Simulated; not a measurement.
The structure below was handed to an optimiser as a first guess. GeHCl3, start shape: square planar, second arrangement of the ligands; pre-relaxed with PBE0/def2-TZVP. The geometry shown is the pre-relaxed one.

```xyz
5

Ge     0.0000    -0.1035     0.0000
Cl     2.2083    -0.1482     0.0000
Cl     0.0000     2.0457     0.0000
Cl    -2.2083    -0.1482     0.0000
H      0.0000    -1.6458     0.0000
```
Charge 0, spin multiplicity 1.

**Question.** Does this structure survive relaxation with frozen-core MP2/def2-TZVP, restricted as run, and what comes out?

**Answer.** After 4 energy evaluations the energy has fallen by 0.06 kcal/mol and the intended bonds are there, in a shape that is square planar, trans Cl/Cl, Cl/H. The end point (C2v): first-order saddle, 352i cm⁻¹. The lowest imaginary mode moves mainly H5. The symmetry of the start probably held the run here.
Displaced along the imaginary mode, the structure relaxes by a further 57.0 kcal/mol and now the bonds are those of the previous point, in a shape that is tetrahedral (now against before: Cl–Ge 2.12 against 2.14/2.20 Å; sorted bond angles differing by up to 70°). The end point (C3v): minimum.

Final geometry:
Bond lengths (Å): Ge1–Cl2 2.121, Ge1–Cl3 2.121, Ge1–Cl4 2.121, Ge1–H5 1.516; angles (°): Cl2–Ge1–Cl3 108.4, Cl2–Ge1–Cl4 108.4, Cl2–Ge1–H5 110.5, Cl3–Ge1–Cl4 108.4, Cl3–Ge1–H5 110.5, Cl4–Ge1–H5 110.5.

Bonds are judged by distance (1.2 times the sum of covalent radii, 1.32 for bridging hydrogen, 1.5 where pieces are held stiffly; atoms across a flat four-ring of two O, N, S or halogen bridges, and doubly bridged s-block atoms, are not joined).
